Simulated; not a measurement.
C$_{2}$H$_{9}$FSi, closed shell: a relaxation.

The input file, in.yaml:

```yaml
crystal:
  periodic: [false, false, false]
  atoms:
    - {symbol: Si, position_ang: [0.168235, 0.276748, 0.414028]}
    - {symbol: H, position_ang: [1.624756, -0.567238, 0.041805]}
    - {symbol: C, position_ang: [-0.559303, -1.436438, 0.694029]}
    - {symbol: C, position_ang: [-0.543301, 0.969898, -1.155273]}
    - {symbol: H, position_ang: [-0.150211, 0.987728, 1.675217]}
    - {symbol: H, position_ang: [1.961662, 0.330807, 0.124715]}
    - {symbol: F, position_ang: [1.752381, 1.488424, 0.363232]}
    - {symbol: H, position_ang: [-0.448123, -2.084206, -0.178859]}
    - {symbol: H, position_ang: [-1.626717, -1.336921, 0.917031]}
    - {symbol: H, position_ang: [-0.091009, -1.932607, 1.547745]}
    - {symbol: H, position_ang: [-0.297397, 2.024913, -1.274261]}
    - {symbol: H, position_ang: [-0.160763, 0.426316, -2.022585]}
    - {symbol: H, position_ang: [-1.630211, 0.852577, -1.146923]}
basis:
  gaussian: {orbitals: def2-SVP}
hamiltonian: {xc: pbe, dispersion: d4}
relax: {f_tol: 0.03, max_steps: 60, escape_saddle: true}
```

Command:

```bash
dft run in.yaml --threads 4 --pin off --events-out ev --progress --plain --max-ram 9574MiB
```

Output of the program:

```
Error: invalid value for `relax.escape_saddle`: a Gaussian basis doesn't support `true`; leave it out, and run phonons on the result
```

Hardware: 4 CPU threads of an Arm Neoverse N1, shared host. Wall time about 0.05 s.


The program refused the input.